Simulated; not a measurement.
Charge is removed step by step from the 6p3/2 level of neutral darmstadtium, starting from [Hg] 5f14 6p(1/2: 2, 3/2: 4) 6d9 7s1. Method: Dirac Kohn-Sham, PBE, spin-unpolarised, spherical densities, finite nucleus; open shells fill j = l - 1/2 first; Fermi nuclear charge, rms radius 6.05 fm (estimated from 0.836 A^(1/3) + 0.57 fm); computed with a radial shooting solver on a logarithmic mesh with Libxc functionals.

[
 {"removed (e)": "0", "E - E(0) (eV)": "0.000", "eigenvalue (eV)": "-45.188", "E minus straight line (eV)": "0.000"},
 {"removed (e)": "0.125", "E - E(0) (eV)": "5.731", "eigenvalue (eV)": "-46.511", "E minus straight line (eV)": "-0.615"},
 {"removed (e)": "0.25", "E - E(0) (eV)": "11.629", "eigenvalue (eV)": "-47.871", "E minus straight line (eV)": "-1.062"},
 {"removed (e)": "0.375", "E - E(0) (eV)": "17.700", "eigenvalue (eV)": "-49.264", "E minus straight line (eV)": "-1.338"},
 {"removed (e)": "0.5", "E - E(0) (eV)": "23.947", "eigenvalue (eV)": "-50.689", "E minus straight line (eV)": "-1.437"},
 {"removed (e)": "0.625", "E - E(0) (eV)": "30.373", "eigenvalue (eV)": "-52.142", "E minus straight line (eV)": "-1.356"},
 {"removed (e)": "0.75", "E - E(0) (eV)": "36.983", "eigenvalue (eV)": "-53.623", "E minus straight line (eV)": "-1.092"},
 {"removed (e)": "0.875", "E - E(0) (eV)": "43.780", "eigenvalue (eV)": "-55.129", "E minus straight line (eV)": "-0.641"},
 {"removed (e)": "1", "E - E(0) (eV)": "50.767", "eigenvalue (eV)": "-56.660", "E minus straight line (eV)": "0.000"}
]

Removing the whole electron costs 50.767 eV by Delta-SCF, against 45.188 eV from minus the eigenvalue at the starting occupation. Slater's transition state (half an electron removed) gives 50.689 eV. Integrating minus the eigenvalue over the occupation (Janak's theorem) gives 50.767 eV. The mean slope of the eigenvalue, de/dn, is 11.5 eV per electron.

Cost: 9 timed runs behind this took 0.22 to 0.24 s of wall time each (median 0.23 s), on one thread (processor not recorded).
